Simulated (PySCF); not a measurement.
# Fr (francium, neutral) across methods

[Rn] 7s1, 2S determinant. All numbers are calculated (PySCF 2.14, the spin-free X2C one-electron Hamiltonian (Gaussian nucleus), in aug-cc-pVTZ-X2C (10s9p7d4f, 100 functions)).

```tsv
method	E (hartree)	mean ε 6p α (eV)	mean ε 6p β (eV)	mean ε 7s α (eV)	Σ⟨r²⟩ (bohr²)	⟨S²⟩
UHF	-24256.03568	-16.957	-16.901	-3.605	106.1	0.751
PBE	-24262.91	-12.303	-12.197	-2.338	100.4	0.750
r2SCAN	-24262.66	-12.760	-12.714	-2.409	100.7	0.751
LDA	-24248.65	-12.428	-12.343	-2.479	98.76	0.750
```

(1) Estimate the same row for PBE0.

Spin-orbit coupling, which splits the p, d and f shells strongly at this Z, is absent.

Results:

(1) E (hartree) = -24262.53; mean ε 6p α (eV) = -13.714; mean ε 6p β (eV) = -13.614; mean ε 7s α (eV) = -2.748; Σ⟨r²⟩ (bohr²) = 100.8; ⟨S²⟩ = 0.750.
